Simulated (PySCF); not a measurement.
Trends in electronic spectra. Method used: TDDFT PBE0/def2-SVPD, vertical, gas phase, core orbitals frozen in the response in PySCF 2.14.0, density-fitted response routines. Geometries: GFN2-xTB; one conformer of each isolated species. Triplets are in the Tamm–Dancoff approximation. Ions are computed without counter-ions or solvent.

Problem. Rank by computed lowest singlet excitation energy, lowest first.
A. `[H]/N=C\C1C=CCC=C1`
B. `c1cccc(c1)[CH+]F`
C. `[H]/N=C(/C#C)[C@H](C)C=C`
D. `FCOC[C@H](F)Cl`
E. `[SiH3][SiH2][SiH2][SiH2]CCl`
F. `[H]/N=C(\C)C(Cl)(Cl)Cl`
G. `C=NC1=CCC=CC1`
H. `N#C[C@@H]1C[C@H]2C[C@@H]1C2`

Solution. B (3.25 eV), G (4.21 eV), C (4.61 eV), F (4.86 eV), A (5.03 eV), E (6.26 eV), D (7.35 eV), H (7.71 eV).

```csv
SMILES,S1 (eV),T1 (eV),gap (eV),LUMO (eV),f (S1),HOMO (eV),S1 mainly
F[CH+]c1ccccc1,3.25,2.25,4.14,-8.83,0.027,-12.98,H→L (99%)
C=NC1=CCC=CC1,4.21,3.18,5.50,-0.90,0.051,-6.40,H→L (82%)
[H]/N=C(/C#C)[C@H](C)C=C,4.61,3.84,6.45,-1.20,0.001,-7.65,H→L (98%)
[H]/N=C(\C)C(Cl)(Cl)Cl,4.86,4.09,6.68,-1.40,0.003,-8.07,H→L (96%)
[H]/N=C\C1C=CCC=C1,5.03,4.10,6.59,-0.32,0.005,-6.91,H→L (79%)
[SiH3][SiH2][SiH2][SiH2]CCl,6.26,5.52,7.29,-0.79,0.004,-8.08,H→L (81%)
FCOC[C@H](F)Cl,7.35,6.67,8.90,0.14,0.002,-8.76,H→L (69%)
N#C[C@@H]1C[C@H]2C[C@@H]1C2,7.71,6.41,9.35,0.43,0.001,-8.92,H→L (24%)
```

H and L stand for HOMO and LUMO.

Mean S1 by what the SMILES shows (count): single bonds only 6.80 eV (2); a double or triple bond but no aromatic ring 5.28 eV (5).

- `F[CH+]c1ccccc1`: Löwdin shares by element: HOMO carbon 82% or more (atoms not listed hold the other 18%); LUMO carbon 69% or more (atoms not listed hold the other 31%).
- `C=NC1=CCC=CC1`: Löwdin shares by element: HOMO carbon 52% or more, nitrogen 18% (atoms not listed hold the other 30%); LUMO carbon 51% or more, nitrogen 27% (atoms not listed hold the other 22%).
- `[H]/N=C(/C#C)[C@H](C)C=C`: Löwdin shares by element: HOMO nitrogen 60%, carbon 22% or more, hydrogen 8% or more; LUMO carbon 56% or more, nitrogen 29%.
- `[H]/N=C(\C)C(Cl)(Cl)Cl`: Löwdin shares by element: HOMO nitrogen 54%, chlorine 13% or more, carbon 8% or more, hydrogen 6% or more (atoms not listed hold the other 19%); LUMO carbon 36% or more, nitrogen 28%, chlorine 17% or more (atoms not listed hold the other 18%).
- `[H]/N=C\C1C=CCC=C1`: Löwdin shares by element: HOMO carbon 38% or more, nitrogen 29% (atoms not listed hold the other 33%); LUMO carbon 49% or more, nitrogen 23% (atoms not listed hold the other 29%).
- `[SiH3][SiH2][SiH2][SiH2]CCl`: Löwdin shares by element: HOMO chlorine 40%, silicon 23% or more, carbon 18% (atoms not listed hold the other 19%); LUMO silicon 69% (atoms not listed hold the other 31%).
- `FCOC[C@H](F)Cl`: Löwdin shares by element: HOMO oxygen 35%, carbon 20% or more, chlorine 15% (atoms not listed hold the other 30%); LUMO chlorine 55%, carbon 30% or more, hydrogen 4% or more.
- `N#C[C@@H]1C[C@H]2C[C@@H]1C2`: Löwdin shares by element: HOMO carbon 39% or more, nitrogen 31% (atoms not listed hold the other 30%); LUMO hydrogen 20% or more, carbon 20% or more (atoms not listed hold the other 59%).

Without π bonds the low states may be Rydberg-like; a valence basis with one diffuse set may place them up to an eV too high.

Run times: 8 timed runs behind this (TDDFT PBE0/def2-SVPD; inputs of 11 to 17 atoms) took 24 to 50 s of wall time each (median 39 s), on one thread of various Arm Neoverse and Intel Xeon processors. The hosts were shared with other jobs, which can slow a run.
